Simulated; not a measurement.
Sg63+, configuration [Kr] 4d7 (the NIST ground configuration).

Calculated with a radial shooting solver on a logarithmic mesh with Libxc functionals: scalar-relativistic Kohn-Sham, BLYP, spin-polarised, spherical densities, finite nucleus; open shells are filled with parallel spins first (spin-orbit coupling, left out, can overturn this in heavy ions); Fermi nuclear charge, rms radius 5.97 fm (estimated from 0.836 A^(1/3) + 0.57 fm).

Energy parts (hartree):
total: -37229.1733
kinetic: 47982.6133
electron-nucleus: -91464.9052
Hartree: 6714.3810
exchange-correlation: -461.2624

Orbitals (lengths in bohr, moments of r in powers of bohr):
| orbital | occ. | eigenvalue (hartree) | <r> |
|---|---|---|---|
| 1s up | 1 | -6224.612 | 0.01087 |
| 1s down | 1 | -6224.608 | 0.01087 |
| 2s up | 1 | -1341.701 | 0.04557 |
| 2s down | 1 | -1341.513 | 0.04557 |
| 2p up | 3 | -1075.535 | 0.04463 |
| 2p down | 3 | -1075.361 | 0.04463 |
| 3s up | 1 | -449.5422 | 0.1174 |
| 3s down | 1 | -449.4404 | 0.1174 |
| 3p up | 3 | -377.2047 | 0.1247 |
| 3p down | 3 | -377.0949 | 0.1246 |
| 3d up | 5 | -329.1984 | 0.1141 |
| 3d down | 5 | -329.0312 | 0.1141 |
| 4s up | 1 | -205.9136 | 0.2378 |
| 4s down | 1 | -205.4666 | 0.2378 |
| 4p up | 3 | -179.9808 | 0.2562 |
| 4p down | 3 | -179.5404 | 0.2563 |
| 4d up | 5 | -160.9694 | 0.2557 |
| 4d down | 2 | -160.5256 | 0.2558 |
| 4f up | 0 | -145.6032 | 0.2334 |
| 4f down | 0 | -145.2392 | 0.2332 |
| 5s up | 0 | -116.9334 | 0.4115 |
| 5s down | 0 | -116.7012 | 0.4121 |
| 5p up | 0 | -105.4213 | 0.4426 |
| 5p down | 0 | -105.2214 | 0.4434 |

The highest occupied level is 4d down at -4368.1 eV. The electron density at the nucleus is 2.34e+07 e/bohr^3 (large components only). Spin moment in Bohr magnetons: 3. For comparison, the ionisation energy in NIST's Atomic Spectra Database is 4360 eV (theoretical). In exact Kohn-Sham theory the highest level is minus the ionisation energy, but local and semilocal functionals leave it too shallow, through self-interaction and a potential that decays too fast; potentials with the right tail come closer.

The calculation behind this took 0.16 s on one thread (processor not recorded).
